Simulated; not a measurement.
Reaction (ligand exchange at a B–Se bond): `C[Se]BCF` + NH₃ → `NBCF` + `C[SeH]`

Gas-phase electronic energies from the program, PBE0-D4/def2-TZVP geometries. CBS: MP2 limit from def2 TZ/QZ plus the TZ coupled-cluster correction, frozen cores. This one scheme is used for every species. For Se outer-core shells are correlated without core-valence functions, which leaves a few kJ/mol of doubt a bond. Scalar relativity is left out up to krypton. One conformer a species, not always the lowest.

`C[Se]BCF`:

Cartesian coordinates in Å:
```
C 0.185 0.343 -2.295
Se 1.040 0.603 -0.561
B -0.221 -0.219 0.601
C 0.020 -0.195 2.151
F -0.882 -0.999 2.839
H 0.902 -0.129 -2.964
H -0.109 1.312 -2.692
H -0.687 -0.293 -2.165
H -1.190 -0.730 0.129
H 1.031 -0.521 2.425
H -0.089 0.829 2.533
```

NH₃:

```xyz
4

N    -0.190    0.127   -0.165
H     0.614   -0.192   -0.692
H     0.155    0.748    0.557
H    -0.580   -0.683    0.300
```

`NBCF`:

```xyz
9

N    -0.749   -1.116   -0.438
B     0.428   -0.481   -0.088
C     0.391    1.025    0.363
F    -0.904    1.552    0.350
H    -0.804   -2.073   -0.736
H    -1.633   -0.633   -0.411
H     1.471   -1.070   -0.127
H     0.788    1.146    1.379
H     1.011    1.652   -0.290
```

`C[SeH]`:

Z-matrix (Å, degrees):
```
C
Se 1 1.949
H 1 1.088 2 110.6
H 1 1.087 2 110.6 3 -123.3
H 1 1.089 2 106.0 3 118.4
H 2 1.468 1 95.4 3 61.7
```

```csv
level,ΔE (kJ/mol)
SCS-MP2/def2-TZVPP,-60.5
MP2/def2-QZVPP,-54.1
HF/CBS(def2),-76.7
CCSD/CBS(def2),-59.9
```

Task: What does CCSD(T)/CBS give? (Estimate.)

Result: The calculation gave: -56.5 kJ/mol. The listed levels differ from it by -4.0, 2.4, -20.2, -3.4 kJ/mol.

Largest T1 diagnostic among the species: 0.012.

The D4 term adds +4.7 kJ/mol with B3LYP and +2.7 kJ/mol with PBE0; it sums over pairs of atoms, weighted by their polarisabilities, and B3LYP, whose exchange is more repulsive, gets the larger term. In def2-TZVPP, CCSD(T) changes the Hartree–Fock value by +17.0 kJ/mol (the triples alone add +3.5 kJ/mol) and MP2 changes it by +20.6 kJ/mol.

B3LYP here is the variant with VWN-RPA as its local correlation; programs differ in this.

CCSD(T)/CBS has its own doubt, a few kJ/mol and more with outer-core shells, so smaller differences from it don't rank the levels.

Wall times of runs on species here (4 to 11 atoms): PBE0-D4/def2-TZVPP single point (4 runs), 0.46 to 3.3 s each on 2 to 4 threads; CCSD(T)/def2-QZVPP single point, 10 s on 2 threads; PBE0-D4/def2-TZVP relaxation (4 runs), 2.4 to 46 s each on 2 to 4 threads; MP2/def2-QZVPP single point (3 runs), 9.5 to 27 s each on 2 to 4 threads; PBE0-D4/def2-TZVP vibrational analysis (3 runs), 7.5 s to 1.7 min each on 2 threads; CCSD(T)/def2-TZVPP single point (4 runs), 1.6 s to 4.4 min each on 2 to 4 threads. They ran on AMD EPYC 7R13 or Arm Neoverse V1 (where recorded). Some hosts were shared, and the program was a development build.
